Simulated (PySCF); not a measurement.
H6B2, charge +1, quartet, at a GFN2-xTB geometry of the parent state (a state made from the parent by changing its charge; the spin is typed, not shown lowest); SVWN5/6-31G (PySCF).

PySCF was given this input:
```python
from pyscf import gto, scf, dft

mol = gto.M(
    atom='''
B     0.90405671    0.00013343   -0.00128492
B    -0.90405671   -0.00013343    0.00128492
H    -0.00015442    0.95045980   -0.00994557
H     1.51159528    0.01074595    1.00347935
H     1.50873984   -0.01030016   -1.00777209
H     0.00015442   -0.95045980    0.00994557
H    -1.50873984    0.01030016    1.00777209
H    -1.51159528   -0.01074595   -1.00347935
''',
    basis='6-31g',
    charge=1,
    spin=3,
    verbose=4,
)

mf = dft.ROKS(mol)
mf.xc = 'lda,vwn'
mf.kernel()
```

What the program printed (banner, timings and long lists left out):

```
PySCF version 2.14.0

[INPUT] verbose = 4
[INPUT] num. atoms = 8
[INPUT] num. electrons = 15
[INPUT] charge = 1
[INPUT] spin (= nelec alpha-beta = 2S) = 3
[INPUT] symmetry False subgroup None
[INPUT] Mole.unit = angstrom
[INPUT] Symbol           X                Y                Z      unit          X                Y                Z       unit  Magmom
[INPUT]  1 B      0.904056710000   0.000133430000  -0.001284920000 AA    1.708419582975   0.000252146157  -0.002428146892 Bohr   0.0
[INPUT]  2 B     -0.904056710000  -0.000133430000   0.001284920000 AA   -1.708419582975  -0.000252146157   0.002428146892 Bohr   0.0
[INPUT]  3 H     -0.000154420000   0.950459800000  -0.009945570000 AA   -0.000291811508   1.796108714409  -0.018794403453 Bohr   0.0
[INPUT]  4 H      1.511595280000   0.010745950000   1.003479350000 AA    2.856501090385   0.020306902448   1.896301143157 Bohr   0.0
[INPUT]  5 H      1.508739840000  -0.010300160000  -1.007772090000 AA    2.851105090820  -0.019464481439  -1.904413246081 Bohr   0.0
[INPUT]  6 H      0.000154420000  -0.950459800000   0.009945570000 AA    0.000291811508  -1.796108714409   0.018794403453 Bohr   0.0
[INPUT]  7 H     -1.508739840000   0.010300160000   1.007772090000 AA   -2.851105090820   0.019464481439   1.904413246081 Bohr   0.0
[INPUT]  8 H     -1.511595280000  -0.010745950000  -1.003479350000 AA   -2.856501090385  -0.020306902448  -1.896301143157 Bohr   0.0

nuclear repulsion = 31.9582310100776
number of shells = 22
number of NR pGTOs = 68
number of NR cGTOs = 30
basis = 6-31g
ecp = {}

******** <class 'pyscf.dft.roks.ROKS'> ********
method = ROKS
initial guess = minao
damping factor = 0
level_shift factor = 0
DIIS = <class 'pyscf.scf.diis.CDIIS'>
diis_start_cycle = 1
diis_space = 8
diis_damp = 0
SCF conv_tol = 1e-09
SCF conv_tol_grad = None
SCF max_cycles = 50
direct_scf = True
direct_scf_tol = 1e-13
num. doubly occ = 6  num. singly occ = 3
XC library pyscf.dft.libxc version 7.1.2
    S. Lehtola, C. Steigemann, M. J. T. Oliveira, and M. A. L. Marques,  SoftwareX 7, 1–5 (2018)
XC functionals = lda,vwn
    P. A. M. Dirac,  Math. Proc. Cambridge Philos. Soc. 26, 376 (1930)
    F. Bloch,  Z. Phys. 57, 545 (1929)
    S. H. Vosko, L. Wilk, and M. Nusair,  Can. J. Phys. 58, 1200 (1980)
radial grids:
    Treutler-Ahlrichs [JCP 102, 346 (1995); DOI:10.1063/1.469408] (M4) radial grids

becke partition: Becke, JCP 88, 2547 (1988); DOI:10.1063/1.454033
pruning grids: <function nwchem_prune>
grids dens level: 3
symmetrized grids: False
atomic radii adjust function: <function treutler_atomic_radii_adjust>
small_rho_cutoff = 0
Set gradient conv threshold to 3.16228e-05
tot grids = 86944
init E= -52.4248585348939
  HOMO = -0.134220141286711  LUMO = 0.0289625351289406  gap/eV = 4.44043
cycle= 1 E= -51.9245517252506  delta_E=  0.5  |g|= 0.131  |ddm|= 1.65
  HOMO = -0.313289692544043  LUMO = -0.1688586713973  gap/eV = 3.93017
cycle= 2 E= -51.8859555661552  delta_E= 0.0386  |g|= 0.204  |ddm|= 0.634
  HOMO = -0.332923998126914  LUMO = -0.187990678414835  gap/eV = 3.94384
cycle= 3 E= -51.9280057250488  delta_E= -0.0421  |g|= 0.11  |ddm|= 0.68
  HOMO = -0.330560786867885  LUMO = -0.178794732539976  gap/eV = 4.12976
cycle= 4 E= -51.9328637238317  delta_E= -0.00486  |g|= 0.0561  |ddm|= 0.11
  HOMO = -0.327265093754952  LUMO = -0.171931494864937  gap/eV = 4.22684
cycle= 5 E= -51.8921873588665  delta_E= 0.0407  |g|= 0.156  |ddm|= 0.658
  HOMO = -0.327265766261881  LUMO = -0.171934950018736  gap/eV = 4.22677
cycle= 6 E= -51.8921922473232  delta_E= -4.89e-06  |g|= 0.156  |ddm|= 4.93e-05
  HOMO = -0.326992948062522  LUMO = -0.171522134990314  gap/eV = 4.23058
cycle= 7 E= -51.8917968872466  delta_E= 0.000395  |g|= 0.158  |ddm|= 0.00418
  HOMO = -0.334175851653735  LUMO = -0.185288891205667  gap/eV = 4.05142
cycle= 8 E= -51.9285142883622  delta_E= -0.0367  |g|= 0.11  |ddm|= 0.674
  HOMO = -0.332835269551272  LUMO = -0.182460591854521  gap/eV = 4.09190
cycle= 9 E= -51.9304212415748  delta_E= -0.00191  |g|= 0.091  |ddm|= 0.0288
  HOMO = -0.323867886280988  LUMO = -0.166192137166464  gap/eV = 4.29058
cycle= 10 E= -51.8851464209497  delta_E= 0.0453  |g|= 0.192  |ddm|= 0.677
  HOMO = -0.323984325005755  LUMO = -0.166410945441984  gap/eV = 4.28779
cycle= 11 E= -51.8855049240123  delta_E= -0.000359  |g|= 0.19  |ddm|= 0.00443
  HOMO = -0.324988666190968  LUMO = -0.168006549063121  gap/eV = 4.27170
cycle= 12 E= -51.8876371619137  delta_E= -0.00213  |g|= 0.18  |ddm|= 0.0184
  HOMO = -0.325740721397427  LUMO = -0.169378938165571  gap/eV = 4.25482
cycle= 13 E= -51.8893257662399  delta_E= -0.00169  |g|= 0.172  |ddm|= 0.0158
  HOMO = -0.325181708495706  LUMO = -0.168382653131365  gap/eV = 4.26672
cycle= 14 E= -51.8881482328213  delta_E= 0.00118  |g|= 0.178  |ddm|= 0.0113
  HOMO = -0.323776598773558  LUMO = -0.165933208397155  gap/eV = 4.29514
cycle= 15 E= -51.8847028720051  delta_E= 0.00345  |g|= 0.194  |ddm|= 0.0295
  HOMO = -0.326276063284195  LUMO = -0.170087691129304  gap/eV = 4.25010
cycle= 16 E= -51.8900496335663  delta_E= -0.00535  |g|= 0.168  |ddm|= 0.0476
  HOMO = -0.34181413017771  LUMO = -0.202186261081456  gap/eV = 3.79947
cycle= 17 E= -51.911530729989  delta_E= -0.0215  |g|= 0.217  |ddm|= 0.744
  HOMO = -0.342026818728372  LUMO = -0.202682570160718  gap/eV = 3.79175
cycle= 18 E= -51.9109274769771  delta_E= 0.000603  |g|= 0.22  |ddm|= 0.00422
  HOMO = -0.342042718065815  LUMO = -0.202712803223556  gap/eV = 3.79136
cycle= 19 E= -51.9108892357173  delta_E= 3.82e-05  |g|= 0.22  |ddm|= 0.000345
  HOMO = -0.338991158313472  LUMO = -0.194025525957145  gap/eV = 3.94472
cycle= 20 E= -51.9213138360211  delta_E= -0.0104  |g|= 0.164  |ddm|= 0.0843
  HOMO = -0.339318980312975  LUMO = -0.196200949656162  gap/eV = 3.89444
cycle= 21 E= -51.9186279078953  delta_E= 0.00269  |g|= 0.18  |ddm|= 0.0254
  HOMO = -0.33688685181173  LUMO = -0.191347573471475  gap/eV = 3.96033
cycle= 22 E= -51.9233306166455  delta_E= -0.0047  |g|= 0.151  |ddm|= 0.05
  HOMO = -0.327550376100443  LUMO = -0.173934961541866  gap/eV = 4.18009
cycle= 23 E= -51.9254376449403  delta_E= -0.00211  |g|= 0.0892  |ddm|= 0.32
  HOMO = -0.324295589568333  LUMO = -0.167725721114273  gap/eV = 4.26048
cycle= 24 E= -51.8874427063576  delta_E= 0.038  |g|= 0.182  |ddm|= 0.642
  HOMO = -0.324413775386936  LUMO = -0.167931116987748  gap/eV = 4.25811
cycle= 25 E= -51.8876964939249  delta_E= -0.000254  |g|= 0.181  |ddm|= 0.00246
  HOMO = -0.325645949782478  LUMO = -0.16955149424037  gap/eV = 4.24755
cycle= 26 E= -51.8894615921167  delta_E= -0.00177  |g|= 0.171  |ddm|= 0.0173
  HOMO = -0.329827984295867  LUMO = -0.177016748714916  gap/eV = 4.15821
cycle= 27 E= -51.9218853470043  delta_E= -0.0324  |g|= 0.104  |ddm|= 0.641
  HOMO = -0.336410692679967  LUMO = -0.190240756713788  gap/eV = 3.97749
cycle= 28 E= -51.9239496043351  delta_E= -0.00206  |g|= 0.144  |ddm|= 0.32
  HOMO = -0.33517373881595  LUMO = -0.188159799780863  gap/eV = 4.00045
cycle= 29 E= -51.9243148303576  delta_E= -0.000365  |g|= 0.134  |ddm|= 0.0722
  HOMO = -0.337825589274094  LUMO = -0.194753268072491  gap/eV = 3.89320
cycle= 30 E= -51.9196126588631  delta_E= 0.0047  |g|= 0.174  |ddm|= 0.151
  HOMO = -0.336321116045626  LUMO = -0.191651112028337  gap/eV = 3.93667
cycle= 31 E= -51.922697716085  delta_E= -0.00309  |g|= 0.154  |ddm|= 0.0286
  HOMO = -0.334780085299691  LUMO = -0.187544015412725  gap/eV = 4.00650
cycle= 32 E= -51.9261744545373  delta_E= -0.00348  |g|= 0.129  |ddm|= 0.0486
  HOMO = -0.32606819171009  LUMO = -0.169678522091156  gap/eV = 4.25558
cycle= 33 E= -51.8894519736243  delta_E= 0.0367  |g|= 0.171  |ddm|= 0.687
  HOMO = -0.325680172574491  LUMO = -0.169129811556307  gap/eV = 4.25995
cycle= 34 E= -51.8888041630012  delta_E= 0.000648  |g|= 0.175  |ddm|= 0.00981
  HOMO = -0.325987817007962  LUMO = -0.169475925916602  gap/eV = 4.25891
cycle= 35 E= -51.8892210267489  delta_E= -0.000417  |g|= 0.173  |ddm|= 0.00997
  HOMO = -0.32610722057131  LUMO = -0.169700733297757  gap/eV = 4.25604
cycle= 36 E= -51.8894835725411  delta_E= -0.000263  |g|= 0.171  |ddm|= 0.0232
  HOMO = -0.32648010282572  LUMO = -0.170051500268603  gap/eV = 4.25664
cycle= 37 E= -51.8897136150955  delta_E= -0.00023  |g|= 0.17  |ddm|= 0.013
  HOMO = -0.32786341022793  LUMO = -0.173648887883139  gap/eV = 4.19639
cycle= 38 E= -51.9163134098345  delta_E= -0.0266  |g|= 0.128  |ddm|= 0.629
  HOMO = -0.332051749930199  LUMO = -0.181514167314528  gap/eV = 4.09634
cycle= 39 E= -51.9208325838656  delta_E= -0.00452  |g|= 0.124  |ddm|=  0.2
  HOMO = -0.333505997144803  LUMO = -0.185197901838138  gap/eV = 4.03567
cycle= 40 E= -51.9177831033889  delta_E= 0.00305  |g|= 0.143  |ddm|= 0.0557
  HOMO = -0.337661428174266  LUMO = -0.193400988545008  gap/eV = 3.92553
cycle= 41 E= -51.9114023436704  delta_E= 0.00638  |g|= 0.175  |ddm|= 0.257
  HOMO = -0.336077977192498  LUMO = -0.192167349285526  gap/eV = 3.91601
cycle= 42 E= -51.9165351748061  delta_E= -0.00513  |g|= 0.173  |ddm|= 0.535
  HOMO = -0.329695443804515  LUMO = -0.178365064122943  gap/eV = 4.11791
cycle= 43 E= -51.9192846825925  delta_E= -0.00275  |g|= 0.115  |ddm|= 0.328
  HOMO = -0.325613322726276  LUMO = -0.172430098536127  gap/eV = 4.16833
cycle= 44 E= -51.9172932192416  delta_E= 0.00199  |g|= 0.125  |ddm|= 0.598
  HOMO = -0.325715103125257  LUMO = -0.17237988790541  gap/eV = 4.17246
cycle= 45 E= -51.9171126674082  delta_E= 0.000181  |g|= 0.126  |ddm|= 0.039
  HOMO = -0.323449771055765  LUMO = -0.169390958861574  gap/eV = 4.19215
cycle= 46 E= -51.8914597718486  delta_E= 0.0257  |g|= 0.176  |ddm|= 0.608
  HOMO = -0.32475764942031  LUMO = -0.17106492809592  gap/eV = 4.18219
cycle= 47 E= -51.9172075113374  delta_E= -0.0257  |g|= 0.129  |ddm|= 0.616
  HOMO = -0.324577671855227  LUMO = -0.170778266464718  gap/eV = 4.18509
cycle= 48 E= -51.9164111691278  delta_E= 0.000796  |g|= 0.134  |ddm|= 0.0523
  HOMO = -0.324466412678155  LUMO = -0.170767341475627  gap/eV = 4.18236
cycle= 49 E= -51.9174696864548  delta_E= -0.00106  |g|= 0.13  |ddm|= 0.0534
  HOMO = -0.327095291932938  LUMO = -0.173897531151663  gap/eV = 4.16872
cycle= 50 E= -51.9207538933267  delta_E= -0.00328  |g|= 0.111  |ddm|= 0.189
SCF not converged.
SCF energy = -51.9207538933267
```

Convergence was not reached.
